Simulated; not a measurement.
Task: Species: the radium ion Ra21+. Configuration: [Kr] 4d10 4f14 5s2 5p5. All-electron calculation, scalar-relativistic Kohn-Sham, LB94 model potential, spin-polarised, spherical densities, finite nucleus; open shells are filled with parallel spins first (spin-orbit coupling, left out, can overturn this in heavy ions); Fermi nuclear charge, rms radius 5.7211 fm. Program: a radial shooting solver on a logarithmic mesh with Libxc functionals. Some entries of the table are withheld. Estimate them.

| orbital | occ. | eigenvalue (eV) | r(max) (bohr) | <r> (bohr) |
|---|---|---|---|---|
| 1s up | 1 | -104947.1 | 0.008777 | 0.01455 |
| 1s down | 1 | -104947.0 | 0.008777 | 0.01455 |
| 2s up | 1 | -19717.48 | 0.05160 | 0.06110 |
| 2s down | 1 | -19717.32 | 0.05160 | 0.06110 |
| 2p up | 3 | -16707.18 | 0.04359 | 0.05628 |
| 2p down | 3 | -16706.95 | 0.04359 | 0.05628 |
| 3s up | 1 | -5264.225 | 0.1457 | 0.1575 |
| 3s down | 1 | -5264.040 | 0.1457 | 0.1575 |
| 3p up | 3 | -4417.883 | 0.1474 | 0.1607 |
| 3p down | 3 | -4417.703 | 0.1474 | 0.1607 |
| 3d up | 5 | -3631.321 | 0.1202 | 0.1458 |
| 3d down | 5 | -3631.174 | 0.1202 | 0.1458 |
| 4s up | 1 | -1649.430 | 0.3253 | 0.3429 |
| 4s down | 1 | -1649.228 | 0.3253 | 0.3430 |
| 4p up | 3 | -1372.149 | 0.3455 | 0.3669 |
| 4p down | 3 | -1372.033 | 0.3456 | 0.3670 |
| 4d up | 5 | (1) | (2) | 0.3806 |
| 4d down | 5 | (3) | (4) | 0.3807 |
| 4f up | 7 | -754.2145 | 0.3046 | 0.3781 |
| 4f down | 7 | -754.1917 | 0.3046 | 0.3782 |
| 5s up | 1 | -692.5924 | 0.6681 | 0.6901 |
| 5s down | 1 | -692.4299 | 0.6675 | 0.6892 |
| 5p up | 3 | -599.0429 | 0.7300 | 0.7539 |
| 5p down | 2 | -598.5754 | 0.7291 | 0.7528 |

Result: 
(1) 4d up eigenvalue (eV): -1075.139
(2) 4d up r(max) (bohr): 0.3490
(3) 4d down eigenvalue (eV): -1075.104
(4) 4d down r(max) (bohr): 0.3490

Timing: the run behind this took 0.41 s of wall time on one thread (processor not recorded).
